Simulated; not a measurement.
Stepwise reaction of `[SiH3][O][Zn][O][SiH3]` with ammonia, as a gas-phase model of exchange steps in deposition or etching. ΔE in kJ/mol.

Gas-phase electronic energies from the program, PBE0-D4/def2-TZVP geometries. CCSD(T)/CBS is the MP2 limit (def2-TZVPP, def2-QZVPP) plus CCSD(T) − MP2 in def2-TZVPP, frozen cores. This one scheme is used for every species. Functionals use def2-TZVPP. B3LYP here is the variant with VWN-RPA as its local correlation; programs differ in this. Scalar relativity is left out up to krypton. One conformer a species, not always the lowest.

| step | reaction | PBE-D4 | B3LYP-D4 | ωB97M-V | CCSD(T)/CBS |
| --- | --- | --- | --- | --- | --- |
| 1 | `[SiH3][O][Zn][O][SiH3]` + NH₃ → `[NH2][Zn][O][SiH3]` + `O[SiH3]` | 31.5 | 40.1 | 38.1 | 43.6 |

Give the row of step 2, `[NH2][Zn][O][SiH3]` + NH₃ → `[NH2][Zn][NH2]` + `O[SiH3]`. (Best estimate.)

The calculation gave: 
```tsv
step	reaction	PBE-D4	B3LYP-D4	ωB97M-V	CCSD(T)/CBS
2	`[NH2][Zn][O][SiH3]` + NH₃ → `[NH2][Zn][NH2]` + `O[SiH3]`	41.6	49.1	46.7	50.4
```

By hand: ΔE of the 2 steps together at CCSD(T)/CBS.

(43.6) + (50.4) = 94.0 kJ/mol, or 47.0 kJ/mol a step.

In ΔE each step is higher than the one before. All are uphill at CCSD(T)/CBS. PBE-D4 differs from CCSD(T)/CBS by -12.1 to -8.8 kJ/mol a step. Isolated molecules leave out the surface, adducts and barriers. Largest T1 diagnostic: 0.015.

Wall-clock times of runs on species here: PBE0-D4/def2-TZVP vibrational analysis (5 runs), 7.5 s to 2.7 min each. They ran on 2 to 4 threads of AMD EPYC 7R13 or Arm Neoverse V1 (where recorded), plus one NVIDIA H100 GPU for one of the runs. Some shared hosts and GPUs; development build.
